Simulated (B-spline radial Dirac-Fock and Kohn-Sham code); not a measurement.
## Mt: non-radiative channels of the 3d5/2 vacancy

System: neutral meitnerium, [Rn] 5f14 6d7 7s2 (predicted ground configuration).

Input file task.json (cfg lists n, l and occupation; rrms is the nuclear radius in fm):

```json
{"items": [{
  "Z": 109,
  "q": 0,
  "cfg": [[1, 0, 2], [2, 0, 2], [2, 1, 6], [3, 0, 2], [3, 1, 6], [3, 2, 10], [4, 0, 2], [4, 1, 6], [4, 2, 10], [4, 3, 14], [5, 0, 2], [5, 1, 6], [5, 2, 10], [5, 3, 14], [6, 0, 2], [6, 1, 6], [6, 2, 7], [7, 0, 2]],
  "A": 277,
  "rrms": 6.0196,
  "do": ["binding", "quiet", "decay"],
  "holes": ["K", "L1", "L2", "L3", "M1", "M2", "M3", "M4", "M5", "N1", "N2", "N3", "N4", "N5", "N6", "N7"]
}]}
```

Launch: `python xray_run.py task.json out`

These are calculated numbers from a radial finite-basis atomic code; the model is one-electron (LDA, Dirac) transition rates at Dirac-Fock energies. Kinetic energies are configuration averages from the vacuum level; the two-hole energies are estimated from single-hole states.

| transition | kinetic energy (eV) | width (meV) | share (%) |
| --- | --- | --- | --- |
| M5-N1N5 | 1559.1 | 157 | 2.9 |
| M5-N3N5 | 2432.8 | 201 | 3.7 |
| M5-N4N5 | 2795.9 | 296 | 5.5 |
| M5-N5N5 | 2902.3 | 318 | 5.9 |
| M5-N4N7 | 3309.0 | 184 | 3.4 |
| M5-N5N6 | 3385.0 | 294 | 5.5 |
| M5-N5N7 | 3417.9 | 476 | 8.8 |
| M5-N6N7 | 3897.1 | 884 | 16.4 |
| M5-N7N7 | 3928.5 | 596 | 11.1 |
| M5-N7O7 | 4780.1 | 158 | 2.9 |

The listed channels hold 66 % of the non-radiative rate. Summed by principal shells, of 5.39 eV in all: MNN 73.0 %, MNO 23.4 %, MOO 1.9 %, MNP 1.4 %, MOP 0.2 %.
